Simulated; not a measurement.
The numbers below are computed, except where a source is named.
Md II, configuration [Rn] 5f13 7s1. Code: a radial shooting solver on a logarithmic mesh with Libxc functionals. Model: Dirac Kohn-Sham, exchange-only LDA, spin-unpolarised, spherical densities, point nucleus; open shells fill j = l - 1/2 first.

Normalised radial functions P(r) = r R(r) (large component), r in bohr:

```
   r/bohr * 5f7/2 (the largest magnitude, 0.922, reaches the edge; | marks zero)
 0.000689                             *
 0.001122                             *
 0.001828                             *
 0.002979                             *
 0.004852                             *
 0.007905                             *
  0.01298                             *
  0.02115                             *
  0.03445                             *
  0.05612                             | *
  0.09142                             |     *
   0.1489                             |            *
   0.2426                             |             *
   0.3984                         *   |
    0.649  *                          |
    1.057  *                          |
    1.722               *             |
    2.806                        *    |
    4.571                            *|
    7.446                             *
    12.23                             *
```

5f7/2: eigenvalue -9.901 eV, 1 radial node at r = 0.367 bohr, <r> = 1.12 bohr, 90 % of the charge inside 1.83 bohr.

Cost: the run behind this took 0.34 s on one thread (processor not recorded).
